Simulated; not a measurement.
Ir atom, restricted open-shell doublet (core potentials on Ir). This is an excited state: the atom's ground state is a quartet.

The program was given this input:
Input:
```yaml
crystal:
  periodic: [false, false, false]
  atoms:
    - {symbol: Ir, position_ang: [0.00000000, 0.00000000, 0.00000000]}
basis:
  gaussian:
    orbitals: def2-SVP
hamiltonian:
  xc: pbe
magnetization: {spin_polarized: false, initial_magnetization: 1}
```

What does this run give for the total energy?


```yaml
total_energy: -208.431199 Ry
```
